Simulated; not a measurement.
CH4CrO3⁻, that is Cr(CH)(OH)3 with one electron more. Total charge -1; doublet. Geometry PBE-D4/def2-SVP, that of the neutral singlet; atoms count from 1.

Cartesian coordinates in Å:
```
Cr -0.136 0.056 -0.132
C 0.908 -0.181 1.063
H 1.615 -0.311 1.903
O -0.896 1.590 0.334
H -1.552 1.776 -0.378
O -1.260 -1.295 -0.141
H -1.203 -1.959 0.570
O 0.775 0.165 -1.630
H 1.749 0.159 -1.589
```

The charge -1 doublet is spin-contaminated (final ⟨S²⟩ up to 0.96, 0.75 for a pure state). The highest occupied level of the charge -1 doublet lies above zero (up to 0.77 eV). Its loss leaves the charge 0 singlet, which lies 0.88 eV higher (vertical, at PBE0-D4/def2-TZVPD), but this difference is unsure: the singlet is doubtful (at the level of its geometry, restricted singlet, unstable towards broken spin symmetry at other levels and untested here).

Problem. Estimate the Mulliken populations from the PBE0/def2-TZVPD orbitals of the program.

Solution. 
```tsv
atom	charge (e)	spin (α − β)	d electrons
Cr1	1.27	1.51	4.37
C2	-0.44	-0.62	–
H3	0.19	-0.01	–
O4	-0.88	0.03	–
H5	0.23	0.00	–
O6	-0.92	0.03	–
H7	0.24	0.01	–
O8	-0.92	0.03	–
H9	0.24	0.01	–
```
Mulliken values and Mayer orders depend strongly on the basis. With diffuse functions, as here, like atoms can get unlike values, and bond orders can come out too low or too high.

Problem. Where does the spin sit?

Solution. Summed by element: Cr 1.51, C -0.62, H 0.01, O 0.10, of 1 unpaired in all. Largest on single atoms: Cr1 1.51, C2 -0.62, O4 0.03.

Problem. And the Mayer bond orders between bonded heavy atoms (over 0.3)?

Solution. Cr1–C2 2.46 (1.60 Å); Cr1–O4 0.61 (1.77 Å); Cr1–O6 0.60 (1.76 Å); Cr1–O8 0.60 (1.76 Å).
